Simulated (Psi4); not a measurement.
Intended: C4H9, doublet, at a GFN2-xTB geometry, Psi4 with SVWN/6-31G*.

Psi4 was given this input:
```
memory 2 GB

molecule mol {
0 2
C     0.003439    0.027079    0.361454
H     0.015932   -0.103994    1.460740
C     0.004758    1.469200    0.052254
H    -0.916486    2.009553   -0.040817
H     0.927240    2.010720   -0.021015
C     1.258108   -0.663273   -0.184308
H     1.281254   -0.593485   -1.269536
H     2.155230   -0.192930    0.210943
H     1.267336   -1.714521    0.094906
C    -1.265273   -0.656331   -0.157797
H    -1.312066   -0.584133   -1.242124
H    -1.273172   -1.708168    0.119181
H    -2.151458   -0.183086    0.258102
}

set {
  basis 6-31g*
}

energy('svwn')
print_variables()
```

Output, abridged:

```
  Energy threshold   = 1.00e-06
  Density threshold  = 1.00e-06
  Integral threshold = 1.00e-12

  ==> Primary Basis <==

  Basis Set: 6-31G*
    Blend: 6-31G*
    Number of shells: 42
    Number of basis functions: 78
    Number of Cartesian functions: 78
    Spherical Harmonics?: false
    Max angular momentum: 2

Traceback (most recent call last):
  File "psi4", line 375, in <module>
  File "<string>", line 33, in <module>
  File "site-packages/psi4/driver/driver.py", line 533, in energy
  File "site-packages/psi4/driver/procrouting/proc.py", line 2760, in run_scf
  File "site-packages/psi4/driver/procrouting/proc.py", line 1939, in scf_helper
  File "site-packages/psi4/driver/procrouting/proc.py", line 1438, in scf_wavefunction_factory

RuntimeError:
Fatal Error: RHF: RHF reference is only for singlets.
The most recent 5 function calls were:

psi::PsiException::PsiException(std::__cxx11::basic_string<char, std::char_traits<char>, std::allocator<char> >, char const*, int)

Printing out the relevant lines from the Psithon --> Python processed input file:
    H    -1.273172   -1.708168    0.119181
    H    -2.151458   -0.183086    0.258102
    ""","mol")
    core.IO.set_default_namespace("mol")
    core.set_global_option("BASIS", "6-31g*")
--> energy('svwn')
    print_variables()

!----------------------------------------------------------------------------------!
!                                                                                  !
! Fatal Error: RHF: RHF reference is only for singlets.                            !
! The most recent 5 function calls were:                                           !
! psi::PsiException::PsiException(std::__cxx11::basic_string<char,                 !
!     std::char_traits<char>, std::allocator<char> >, char const*, int)            !
!                                                                                  !
!----------------------------------------------------------------------------------!
```

Problem. Diagnose this run.

Solution. The reference was left at its restricted default for an open shell. The program stops before any SCF cycle: `Fatal Error: RHF: RHF reference is only for singlets.`. Mend: set reference uhf or uks.
```diff
   basis 6-31g*
+  reference uks
 }
```
The mended run converges to -156.88260 Eh.
